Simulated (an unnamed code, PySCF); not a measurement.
Cl2H3InO2, neutral, multiplicity 1. Atoms are numbered in the order given.

```xyz
8

In    -0.0358    -0.0190    -0.1483
Cl     1.5642     1.6183     0.3313
Cl     0.4306    -2.2795     0.2015
O     -1.5608     0.5037    -1.3740
H     -1.7863    -0.1218    -2.0706
O     -1.7528     0.7262     1.1736
H     -2.2392     0.8524     0.3228
H     -1.6211     1.6031     1.5582
```

Geometry optimised at PBE0-D3(BJ)/def2-SVP. The def2 effective core potentials stand for the cores of In; spin–orbit coupling is left out. One conformer was computed; it need not be the lowest.

Vertical ionisation energy (IE) and electron affinity (EA) in eV. Rows of orbital energies are one-electron estimates. Where ΔSCF, EOM or ADC give a negative EA the extra electron is unbound and the value depends on the basis.

```
level                                                                             IE          EA
------------------------------------------------------------------------  ----------  ----------
−ε(HOMO), −ε(LUMO), M06-2X/def2-TZVP (PySCF)                              (withheld)  (withheld)
−ε(HOMO), −ε(LUMO), PBE/def2-TZVP (PySCF)                                       7.32        2.97
ΔSCF, CAM-B3LYP/def2-SVPD (unnamed code), final states of multiplicity 2 and 2       11.39        0.71
ΔSCF, PBE/def2-SVPD (unnamed code), final states of multiplicity 2 and 2             10.28        0.87
```

Question: Some entries are withheld; supply them. (An estimate is asked for; the answer gives what the named calculation found.)

Answer: 
- −ε(HOMO), −ε(LUMO), M06-2X/def2-TZVP (PySCF), IE: 10.28
- −ε(HOMO), −ε(LUMO), M06-2X/def2-TZVP (PySCF), EA: 1.19

Question: What vertical singlet–triplet gap does ΔSCF give with CAM-B3LYP/def2-SVPD (unnamed code) and with PBE/def2-SVPD (unnamed code)? (An estimate is asked for; the answer gives what the named calculation found.)

Answer: 5.42 and 4.40 eV (triplet above singlet where positive).
